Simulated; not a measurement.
Molecule: CH7OSi2 (charge 0, doublet). SMILES: [SiH3]O[SiH2][CH2]
Coordinates optimised at B3LYP-D3(BJ)/def2-TZVP:
```xyz
11

C     -2.5327     0.0873     0.0421
Si    -0.9303    -0.6622    -0.4363
O      0.2861     0.2577     0.1635
Si     1.8929     0.5048     0.3415
H     -3.4851    -0.3449    -0.2458
H     -2.6005     0.9935     0.6331
H     -0.8078    -0.7429    -1.9151
H     -0.8155    -2.0445     0.0970
H      2.5396     0.6522    -0.9837
H      2.5118    -0.6375     1.0545
H      2.0888     1.7420     1.1270
```
Charge 0, spin multiplicity 2.

Property: atomisation energy, in kcal/mol. Set-up: open shells spin-unrestricted; atomisation electronic, to ground-state atoms; LANL2DZ with its own core potentials from Na on; non-relativistic; six Cartesian d functions in 6-31G* and its kin unless marked 5d; 6-311+G** with 5d, 6d on Na to Ar; spin-orbit terms left out; no dispersion term unless named; valence correlation only. CBS(X,Y): correlation extrapolated as X^-3; Hartree-Fock from the larger set. Ab initio and DFT rows: single points at B3LYP-D3(BJ) geometries.

Coupled cluster is a level with limits of its own, used here on species with T1 under 0.025 (0.045 for open shells) and stable references: CCSD(T)/CBS(cc-pV(T+d)Z,cc-pV(Q+d)Z).

Value to compare with, CCSD(T)/CBS(cc-pV(T+d)Z,cc-pV(Q+d)Z): 897.6 kcal/mol.

| level | program | atomisation energy (kcal/mol) | difference |
|---|---|---|---|
| PBE/STO-3G | unnamed code | 1090.1 | 192.5 |
| PBE/3-21G | unnamed code | 841.2 | -56.4 |
| PBE/LANL2DZ | unnamed code | 836.2 | -61.4 |
| PBE/6-31G* | unnamed code | 873.1 | -24.5 |
| PBE/def2-SVP | unnamed code | 877.0 | -20.6 |
| PBE/6-311+G** | unnamed code | 868.5 | -29.1 |
| PBE/def2-TZVPD | unnamed code | 883.9 | -13.7 |

Among the 6 habitual levels, PBE/STO-3G lies farthest from CCSD(T)/CBS(cc-pV(T+d)Z,cc-pV(Q+d)Z) (192.5 kcal/mol) and PBE/def2-SVP nearest (-20.6); 1 of 6 lie above it, and their mean absolute difference is 64.1 kcal/mol, the median 42.8. One case shows no general order.

The sets are all those run for this method; left out are runs that failed, that the program found above a lower state of the same kind, or whose <S^2> lies over 0.5 above the pure value.
